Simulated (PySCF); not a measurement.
Q: What does the PBE0-D3(BJ)/def2-SVP structure of `C([SiH2]C=C)Cl` look like in three dimensions?

A: 
Z-matrix in Å and degrees, rows numbered from 1:
```
C 
C   1  1.3380
Si  2  1.8650  1  123.58
C   3  1.8965  2  109.75  1  -126.24
Cl  4  1.7950  3  109.03  2   -60.03
H   1  1.0959  2  121.75  3    -0.22
H   1  1.0960  2  122.14  3   179.80
H   2  1.0979  1  118.64  3  -179.55
H   3  1.4979  2  109.42  1    -6.59
H   3  1.4941  2  111.77  1   114.70
H   4  1.0998  3  112.23  2  -179.44
H   4  1.0998  3  111.67  2    58.82
```

Si3 (SiH2 silicon) is tetrahedral (angles from 107.4° to 111.8°). The C–Si distances run from 1.865 Å (C2–Si3, drawn single) to 1.897 Å (Si3–C4, drawn single), a spread of 0.032 Å.

Level of theory: PBE0-D3(BJ)/def2-SVP geometry optimisation, gas phase in PySCF.

Point group: C1 (no symmetry element, even within 0.4 Å). Whether it is a minimum is left open (no frequencies). The numbers are those of one conformer (C1–C2–Si3–C4 -126°, C2–Si3–C4–Cl5 -60°).

The run took 30 s wall on Arm Neoverse V2, one thread (shared host), and the process peaked at 0.46 GiB of memory. That covers the optimisation of the geometry.
